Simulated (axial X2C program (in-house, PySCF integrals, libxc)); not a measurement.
Which molecule has these constants?

All values come from calculations with an axial X2C code built on PySCF integrals, spin-free (one-electron X2C) or two-component (2c: spin–orbit coupling with atomic mean-field Coulomb and Gaunt terms, which also bring small scalar terms), in Dyall basis sets with cores contracted in-house; open shells are unrestricted.

A two-component PBE0 calculation in a Dyall 3-zeta basis gave Re = 3.523 Å, ωe = 139.8 cm⁻¹, De = 1.05 eV, Ω = 0.

Question: Which molecule is it?
A. NaRa⁺
B. NaBa⁺
C. NaMg⁺
D. NaBe⁺
E. NaCa⁺

Answer: E. The others have NaBa⁺ 3.801 Å and 120.6 cm⁻¹ (Ω = 0); NaMg⁺ 3.197 Å and 154.9 cm⁻¹ (Ω = 0); NaBe⁺ 2.939 Å and 211.9 cm⁻¹ (Ω = 0); NaRa⁺ 3.873 Å and 112.1 cm⁻¹ (Ω = 0).

Each entry is the lowest single determinant of a limited PBE0 search at one distance. De goes to single-determinant-based atoms at the same level (for ions the charge split of lowest energy) and is withheld (n/a) where an atom does not fit its ground term or J level. Main or longest-lived isotopes.

Run times: 5 timed runs behind this (inputs of 2 atoms) took 2.7 to 8.6 s of wall time each (median 3 s), on one thread of various Arm Neoverse and Intel Xeon processors (where recorded). Some hosts were shared, so the times are rough.
